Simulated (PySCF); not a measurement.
Compound: C2H7FOSi2.
Atom-mapped SMILES: `[F:1]/[CH:2]=[CH:3]\[SiH2:4][O:5][SiH3:6]` (hydrogens: H7 on C2; H8 on C3; H9, H10 on Si4; H11, H12, H13 on Si6)

Cartesian coordinates in Å at the PBE0-D3(BJ)/def2-SVP level; atoms count from 1:
```
atom  x, y, z in Å
F1     3.1147    0.5734    0.7855
C2     2.6855    0.1778   -0.4123
C3     1.4462   -0.2658   -0.6010
Si4    0.1687   -0.3830    0.7561
O5    -1.3250   -0.5622    0.0545
Si6   -2.5561    0.2001   -0.7482
H7     3.4688    0.2690   -1.1729
H8     1.1967   -0.5797   -1.6197
H9     0.4089   -1.5785    1.6123
H10    0.1976    0.8482    1.6008
H11   -2.7731   -0.4700   -2.0637
H12   -3.8084    0.1155    0.0575
H13   -2.2188    1.6386   -0.9820
```

Method used: PBE0-D3(BJ)/def2-SVP geometry optimisation, gas phase (PySCF 2.14.0).

Take the most abundant isotopes and a rigid rotor. The values belong to one conformer with, in the numbering `[F:1]/[CH:2]=[CH:3]\[SiH2:4][O:5][SiH3:6]`, C2–C3–Si4–O5 164°, C3–Si4–O5–Si6 -76°.

Problem. What are A, B and C (MHz)?

Solution. Ia = 73.80, Ib = 581.25, Ic = 614.53 u·Å²; 505379 MHz·u·Å²/I gives A = 6848, B = 869.5, C = 822.4 MHz.

Problem. What kind of rotor is it?

Solution. A near-prolate asymmetric top: κ = (2 × 869.5 − 6848 − 822.4)/(6848 − 822.4) = -0.98.

Problem. What does the inertial defect say?

Solution. Not planar: Δ = Ic − Ia − Ib = -40.52 u·Å². For a rigid frame Δ = −2 Σ m c², so Σ m c² = 20.26 u·Å² lies off the ab plane: 7.24 from hydrogen and 13.02 from heavier atoms. The atom farthest from that plane is 1.56 Å away.

Problem. Give the other two planar moments, Paa and Pbb, and the rms extents of the mass along the axes.

Solution. Paa = Σ m a² = (Ib + Ic − Ia)/2 = 560.99 and Pbb = Σ m b² = (Ia + Ic − Ib)/2 = 53.54 u·Å². With the mass M = 122.00 u, the rms extents √(P/M) along a, b and c are 2.14, 0.66, 0.41 Å.

Problem. Predict some low-J microwave lines.

Solution. The dipole components are |μa| = 0.23 D, |μb| = 1.51 D, |μc| = 0.24 D. Intensities carry the squares of the components, which stand as 0.02 : 1.00 : 0.03 (a : b : c). Some lines, for components of 0.1 D or more:

```json
{"type": "a", "branch": "Q", "J(Ka,Kc)": "4(1,3) ← 4(1,4)", "MHz": "471", "lower level (cm⁻¹)": "0.757"}
{"type": "a", "branch": "Q", "J(Ka,Kc)": "5(1,4) ← 5(1,5)", "MHz": "706", "lower level (cm⁻¹)": "1.035"}
{"type": "b", "branch": "Q", "J(Ka,Kc)": "1(1,0) ← 1(0,1)", "MHz": "6025", "lower level (cm⁻¹)": "0.056"}
{"type": "b", "branch": "Q", "J(Ka,Kc)": "2(1,1) ← 2(0,2)", "MHz": "6073", "lower level (cm⁻¹)": "0.169"}
{"type": "b", "branch": "Q", "J(Ka,Kc)": "3(1,2) ← 3(0,3)", "MHz": "6144", "lower level (cm⁻¹)": "0.339"}
{"type": "a", "branch": "R", "J(Ka,Kc)": "4(2,3) ← 3(2,2)", "MHz": "6767", "lower level (cm⁻¹)": "1.139"}
{"type": "a", "branch": "R", "J(Ka,Kc)": "4(3,2) ← 3(3,1)", "MHz": "6768", "lower level (cm⁻¹)": "2.140"}
{"type": "a", "branch": "R", "J(Ka,Kc)": "5(3,2) ← 4(3,1)", "MHz": "8460", "lower level (cm⁻¹)": "2.366"}
{"type": "a", "branch": "R", "J(Ka,Kc)": "5(2,3) ← 4(2,2)", "MHz": "8464", "lower level (cm⁻¹)": "1.365"}
{"type": "a", "branch": "R", "J(Ka,Kc)": "5(1,4) ← 4(1,3)", "MHz": "8576", "lower level (cm⁻¹)": "0.772"}
{"type": "c", "branch": "R", "J(Ka,Kc)": "4(1,3) ← 3(0,3)", "MHz": "13005", "lower level (cm⁻¹)": "0.339"}
{"type": "c", "branch": "R", "J(Ka,Kc)": "5(1,4) ← 4(0,4)", "MHz": "14816", "lower level (cm⁻¹)": "0.564"}
{"type": "b", "branch": "Q", "J(Ka,Kc)": "5(2,3) ← 5(1,4)", "MHz": "17663", "lower level (cm⁻¹)": "1.058"}
{"type": "b", "branch": "Q", "J(Ka,Kc)": "4(2,2) ← 4(1,3)", "MHz": "17774", "lower level (cm⁻¹)": "0.772"}
{"type": "b", "branch": "Q", "J(Ka,Kc)": "4(2,3) ← 4(1,4)", "MHz": "18241", "lower level (cm⁻¹)": "0.757"}
{"type": "b", "branch": "R", "J(Ka,Kc)": "3(2,2) ← 2(1,1)", "MHz": "23010", "lower level (cm⁻¹)": "0.372"}
{"type": "b", "branch": "R", "J(Ka,Kc)": "5(2,4) ← 4(1,3)", "MHz": "26229", "lower level (cm⁻¹)": "0.772"}
{"type": "c", "branch": "Q", "J(Ka,Kc)": "4(3,2) ← 4(2,2)", "MHz": "30005", "lower level (cm⁻¹)": "1.365"}
{"type": "c", "branch": "Q", "J(Ka,Kc)": "3(3,1) ← 3(2,1)", "MHz": "30007", "lower level (cm⁻¹)": "1.139"}
{"type": "c", "branch": "R", "J(Ka,Kc)": "3(3,0) ← 2(2,0)", "MHz": "35084", "lower level (cm⁻¹)": "0.970"}
{"type": "b", "branch": "R", "J(Ka,Kc)": "4(3,2) ← 3(2,1)", "MHz": "36775", "lower level (cm⁻¹)": "1.139"}
{"type": "b", "branch": "R", "J(Ka,Kc)": "5(3,3) ← 4(2,2)", "MHz": "38465", "lower level (cm⁻¹)": "1.365"}
{"type": "b", "branch": "R", "J(Ka,Kc)": "5(5,1) ← 4(4,0)", "MHz": "62475", "lower level (cm⁻¹)": "3.767"}
{"type": "c", "branch": "R", "J(Ka,Kc)": "5(5,1) ← 4(4,1)", "MHz": "62475", "lower level (cm⁻¹)": "3.767"}
{"type": "b", "branch": "R", "J(Ka,Kc)": "5(5,0) ← 4(4,1)", "MHz": "62475", "lower level (cm⁻¹)": "3.767"}
```

PBE0-D3(BJ)/def2-SVP frequencies: not computed here. No vibrational averaging or centrifugal distortion is included, and the geometry carries the error of its method. A rigid rotor knows nothing of internal rotation, which can split or shift real lines.

Timing: the PBE0-D3(BJ)/def2-SVP geometry optimisation behind this (13 atoms in its input) took 2.5 min of wall time on one thread of Arm Neoverse N1, with a peak memory of 0.53 GiB. The host was shared, so the time is rough.
